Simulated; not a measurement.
Reactions of CH6B3I (`BBCBI`).

Computed with an electronic-structure code on PBE0-D4/def2-TZVP structures; ΔE is electronic, products minus reactants. CBS: MP2 limit from def2 TZ/QZ plus the TZ coupled-cluster correction, frozen cores. This one scheme is used for every species. Elements past krypton have def2 core potentials. For Ge, I outer-core shells are correlated without core-valence functions, which leaves a few kJ/mol of doubt a bond. Scalar relativity is left out up to krypton. One conformer a species, not always the lowest.

Question: Order these by ΔE at CCSD(T)/CBS, lowest first. (Estimate.)
A. `BBCBI` + `F[SiH2]F` → `BB[SiH2]F` + `FCBI`
B. `BBCBI` + `C=N` → `BBC=N` + `CBI`
C. `BBCBI` + CH₄ → `BBCC` + `BI`
D. `BBCBI` + NH₃ → `BBN` + `CBI`
E. `BBCBI` + GeH₄ → `B[BH][GeH3]` + `CBI`

Answer: D (-1.09 eV), E (+0.10 eV), B (+0.19 eV), C (+0.90 eV), A (+2.95 eV).

Largest T1 diagnostic: 0.015, for `BBC=N`.

Wall times of runs on species here: PBE0-D4/def2-TZVP vibrational analysis (14 runs), 1.7 s to 2.8 min each. They ran on 2 to 4 threads of various AMD EPYC, Arm Neoverse and Intel Xeon processors (where recorded). Some shared hosts; development build.
